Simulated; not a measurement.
Harmonic frequencies (cm⁻¹) at PBE0-D4/def2-TZVP from the program: 137, 270, 299, 477, 561, 952, 1022, 1096, 1372, 1449, 1449, 1918, 3066, 3153, 3169.

Question: Which molecule is it?
A. `F[Se](F)(F)F`
B. `O/C=C\I`
C. `CC(=O)I`
D. `IC1CO1`

Answer: C.

Wall-clock times of runs on species here: PBE0-D4/def2-TZVP vibrational analysis (4 runs), 11 s to 2 min each. They ran on 2 to 4 threads of Arm Neoverse V1 or Intel Xeon 6975P-C. Shared hosts; development build.
